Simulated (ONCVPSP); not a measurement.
# Configuration tests for gadolinium (Gd) (ONCV)

| Quantity | Value |
| --- | --- |
| Element | gadolinium |
| Generator | ONCVPSP 4.0.1 |
| Type | optimised norm-conserving Vanderbilt (ONCV) |
| Functional | PBE |
| Relativity | scalar-relativistic |
| Frozen core | [Kr] 4d10 |
| Valence charge | 18 |
| Reference configuration | 4f7 5s2 5p6 5d1 6s2 |
| Partial waves | 5s+6s: rc 2.00 bohr, ncon 5, nbas 10, qcut 6.6 1/bohr, 2 projectors; 5p: rc 2.10 bohr, ncon 5, nbas 8, qcut 5.2 1/bohr, 3 projectors, debl 3.7 Ha; 5d: rc 3.25 bohr, ncon 4, nbas 9, qcut 4.5 1/bohr, 1 projector; 4f: rc 1.35 bohr, ncon 5, nbas 9, qcut 14 1/bohr, local |
| Local potential | the f channel |
| Core correction | none |

Energies are relative to the spin-unpolarised reference configuration 4f7 5s2 5p6 5d1 6s2; without spin polarisation the order of configurations can differ from experiment. Not all tests gave a result: 1 of 4 tests not solved or not reliable.

```tsv
valence configuration	charge	ΔE all-electron (eV)	error AE − PS (meV)
4f7 5s2 5p6 5d1 6s1	+1	6.645	-0.8
4f7 5s2 5p6 5d1 6s0	+2	18.745	+0.6
4f7 5s2 5p6 5d1.5 6s1.5	0	0.843	-0.2
```

Levels in the configuration 4f7 5s2 5p6 5d1 6s1:

| level | all-electron (eV) | pseudo (eV) |
| --- | --- | --- |
| 4f | -15.030 | -15.028 |
| 5s | -56.080 | -56.074 |
| 5p | -33.596 | -33.590 |
| 5d | -8.404 | -8.402 |
| 6s | -9.276 | -9.274 |

Note: ghosts flagged at negative energy: s at -499.3 eV; GHOST(+) flagged for d at 1.93 eV, p at 66.9 eV. A true bound ghost makes a file unfit for plane-wave use.

Run time: the ONCVPSP run behind this took 5.2 s of wall time on one thread (processor not recorded).
